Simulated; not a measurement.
Removal energies from the uranium ion U7+, [Hg] 6p(1/2: 2, 3/2: 3), by Delta-SCF beside the eigenvalue of the level emptied. All-electron calculation, Dirac Kohn-Sham, relativistic LDA (MacDonald-Vosko exchange, VWN5 correlation), spin-unpolarised, spherical densities, finite nucleus; Fermi nuclear charge, rms radius of each element as measured or else 0.836 A^(1/3) + 0.57 fm. Program: a radial shooting solver on a logarithmic mesh with Libxc functionals. Sub-shells are occupied by j as written (lower j first in brackets).

removed from                                  final configuration  Delta-SCF (eV)  -eigenvalue (eV)
6p3/2                                     [Hg] 6p(1/2: 2, 3/2: 2)          103.10            96.331
6p1/2                                     [Hg] 6p(1/2: 1, 3/2: 3)          115.80            108.42
6s1/2                       [Xe] 4f14 5d10 6s1 6p(1/2: 2, 3/2: 3)          136.15            128.28
5d5/2         [Xe] 4f14 5d(3/2: 4, 5/2: 5) 6s2 6p(1/2: 2, 3/2: 3)          195.43            184.24

Run times: 5 timed runs behind this needed 0.18 s of wall time each, on one thread (processor not recorded).
